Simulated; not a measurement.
Results of a calculation; reference values are marked as such.
Polarisability of neutral plutonium, [Rn] 5f6 7s2, at imaginary frequency. Level of theory: scalar-relativistic Kohn-Sham, PBE, spin-polarised, spherical densities, finite nucleus; open shells are filled with parallel spins first (spin-orbit coupling, left out, can overturn this in heavy ions); Fermi nuclear charge, rms radius 5.8948 fm (a radial shooting solver on a logarithmic mesh with Libxc functionals). Response by self-consistent Sternheimer equations with the Hartree and adiabatic LDA kernel, the relativistic mass of each level held fixed and spin-orbit coupling left out.

w (hartree)  alpha1(iw) (bohr^3)
0.00266                    152.5
0.0143                     150.5
0.0360                     140.9
0.0697                     117.3
0.118                      84.10
0.186                      53.88
0.280                      33.19
0.413                      20.77
0.605                      13.39
0.892                      8.674
1.35                       5.374
2.12                       3.022
3.59                       1.454
6.94                      0.5339
17.5                      0.1177

Static values: alpha1 = 152.5 bohr^3 (22.60 angstrom^3; uncoupled 314.8). Recommended static value: 132 bohr^3 (Schwerdtfeger and Nagle, 2023 table).

The run behind this took 2.2 s (wall time) on one thread (processor not recorded).
